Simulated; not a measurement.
All-electron atom: Pa2+ in [Rn] 5f2 6d1.

Calculated with a radial shooting solver on a logarithmic mesh with Libxc functionals: scalar-relativistic Kohn-Sham, PBE, spin-unpolarised, spherical densities, point nucleus.

Energy parts (eV):
part                       energy
total                  -740292.20
kinetic                 867844.56
electron-nucleus      -1870490.69
Hartree                 274935.54
exchange-correlation    -12581.61

Orbitals (lengths in bohr, moments of r in powers of bohr; r(max) is where P^2 peaks; r(90%) holds 90 % of the orbital's charge):
| orbital | occ. | eigenvalue (eV) | <1/r> | r(90%) | r(max) |
|---|---|---|---|---|---|
| 1s | 2 | -113067.7 | 120.7 | 0.0256 | 0.008273 |
| 2s | 2 | -21062.37 | 28.41 | 0.0909 | 0.04907 |
| 2p | 6 | -17553.55 | 23.82 | 0.0885 | 0.04184 |
| 3s | 2 | -5306.740 | 10.48 | 0.221 | 0.1388 |
| 3p | 6 | -4330.465 | 9.181 | 0.231 | 0.1414 |
| 3d | 10 | -3472.156 | 8.530 | 0.217 | 0.1156 |
| 4s | 2 | -1351.649 | 4.565 | 0.466 | 0.3095 |
| 4p | 6 | -1032.777 | 4.023 | 0.506 | 0.3304 |
| 4d | 10 | -707.8794 | 3.633 | 0.539 | 0.3337 |
| 4f | 14 | -361.7269 | 3.287 | 0.562 | 0.2908 |
| 5s | 2 | -307.4915 | 2.046 | 0.962 | 0.6460 |
| 5p | 6 | -209.7585 | 1.765 | 1.09 | 0.7180 |
| 5d | 10 | -105.9446 | 1.457 | 1.32 | 0.8151 |
| 5f | 2 | -15.0751 | 0.8709 | 2.51 | 1.110 |
| 6s | 2 | -58.5357 | 0.8714 | 2.14 | 1.384 |
| 6p | 6 | -35.1965 | 0.6964 | 2.66 | 1.652 |
| 6d | 1 | -13.9984 | 0.4509 | 4.19 | 2.336 |

The highest occupied level is 6d at -13.998 eV. Summed over all electrons, <r^2> = 62.52 bohr^2, which gives a Langevin (diamagnetic) susceptibility term of -49.5 x 10^-6 cm^3/mol. For comparison, the ionisation energy in NIST's Atomic Spectra Database is 18.6 eV (semi-empirical). In exact Kohn-Sham theory the highest level is minus the ionisation energy, but local and semilocal functionals leave it too shallow, through self-interaction and a potential that decays too fast; potentials with the right tail come closer. The density falls to 0.001 e/bohr^3 at r = 4.10 bohr.

Beside tabulated values, note that spin-unpolarised runs miss the spin-polarisation part of the exchange energy of open shells, and scalar-relativistic runs lack spin-orbit coupling.

The run behind this took 0.21 s of wall time on one thread (processor not recorded).
